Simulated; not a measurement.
Species: Cf. Configuration: [Rn] 5f10 7s1 7d1 (not the ground configuration). Calculated with a radial shooting solver on a logarithmic mesh with Libxc functionals: Dirac Kohn-Sham, PBE, spin-unpolarised, spherical densities, finite nucleus; open shells are shared between the two j in proportion to 2j + 1; Fermi nuclear charge, rms radius 5.84 fm (estimated from 0.836 A^(1/3) + 0.57 fm).

Normalised radial functions P(r) = r R(r) (large component), r in bohr:

| r | 6p1/2 | 5f7/2 | 7d3/2 |
|---|---|---|---|
| 0.003638 | 0.0514 | 0.0000 | 0.0001 |
| 0.004339 | 0.0609 | 0.0000 | 0.0001 |
| 0.005215 | 0.0727 | 0.0000 | 0.0002 |
| 0.006219 | 0.0859 | 0.0000 | 0.0003 |
| 0.007415 | 0.1010 | 0.0001 | 0.0005 |
| 0.008842 | 0.1179 | 0.0001 | 0.0007 |
| 0.01063 | 0.1368 | 0.0002 | 0.0010 |
| 0.01267 | 0.1551 | 0.0004 | 0.0016 |
| 0.01511 | 0.1718 | 0.0007 | 0.0023 |
| 0.01802 | 0.1842 | 0.0014 | 0.0034 |
| 0.02166 | 0.1883 | 0.0026 | 0.0050 |
| 0.02583 | 0.1792 | 0.0048 | 0.0070 |
| 0.0308 | 0.1523 | 0.0086 | 0.0097 |
| 0.03673 | 0.1036 | 0.0152 | 0.0131 |
| 0.04415 | 0.0285 | 0.0267 | 0.0171 |
| 0.05264 | -0.0612 | 0.0446 | 0.0210 |
| 0.06277 | -0.1549 | 0.0723 | 0.0243 |
| 0.07546 | -0.2327 | 0.1153 | 0.0259 |
| 0.08998 | -0.2585 | 0.1726 | 0.0240 |
| 0.1073 | -0.2115 | 0.2461 | 0.0178 |
| 0.1279 | -0.0847 | 0.3313 | 0.0067 |
| 0.1538 | 0.1055 | 0.4203 | -0.0088 |
| 0.1834 | 0.2784 | 0.4846 | -0.0239 |
| 0.2187 | 0.3599 | 0.5023 | -0.0342 |
| 0.2607 | 0.2871 | 0.4469 | -0.0344 |
| 0.3134 | 0.0459 | 0.2934 | -0.0210 |
| 0.3737 | -0.2556 | 0.0589 | 0.0029 |
| 0.4457 | -0.4827 | -0.2324 | 0.0301 |
| 0.5357 | -0.5003 | -0.5440 | 0.0509 |
| 0.6388 | -0.2624 | -0.7893 | 0.0540 |
| 0.7617 | 0.1482 | -0.9375 | 0.0368 |
| 0.9083 | 0.5778 | -0.9735 | 0.0031 |
| 1.092 | 0.8897 | -0.9089 | -0.0403 |
| 1.302 | 0.9829 | -0.7838 | -0.0792 |
| 1.552 | 0.8914 | -0.6321 | -0.1078 |
| 1.851 | 0.6879 | -0.4808 | -0.1214 |
| 2.225 | 0.4468 | -0.3412 | -0.1177 |
| 2.653 | 0.2533 | -0.2333 | -0.0974 |
| 3.164 | 0.1222 | -0.1514 | -0.0617 |
| 3.773 | 0.0492 | -0.0926 | -0.0123 |
| 4.535 | 0.0151 | -0.0510 | 0.0509 |
| 5.407 | 0.0038 | -0.0263 | 0.1178 |
| 6.448 | 0.0007 | -0.0120 | 0.1853 |
| 7.751 | 0.0001 | -0.0046 | 0.2560 |
| 9.242 | 0.0000 | -0.0016 | 0.3084 |
| 11.02 | 0.0000 | -0.0005 | 0.3303 |
| 13.14 | 0.0000 | -0.0001 | 0.3083 |
| 15.8 | 0.0000 | 0.0000 | 0.2293 |
| 18.84 | 0.0000 | 0.0000 | 0.1406 |
| 22.46 | 0.0000 | 0.0000 | 0.0707 |
| 26.78 | 0.0000 | 0.0000 | 0.0282 |
| 32.19 | 0.0000 | 0.0000 | 0.0082 |
| 38.39 | 0.0000 | 0.0000 | 0.0019 |

6p1/2: eigenvalue -38.217 eV, 4 radial nodes at r = 0.0468, 0.139, 0.322, 0.718 bohr, <r> = 1.46 bohr, 90 % of the charge inside 2.11 bohr. 5f7/2: eigenvalue -7.287 eV, 1 radial node at r = 0.388 bohr, <r> = 1.22 bohr, 90 % of the charge inside 2.00 bohr. 7d3/2: eigenvalue -0.731 eV, 4 radial nodes at r = 0.139, 0.367, 0.921, 3.92 bohr, <r> = 12.0 bohr, 90 % of the charge inside 17.0 bohr.

The run behind this needed 0.32 s of wall time on one thread (processor not recorded).
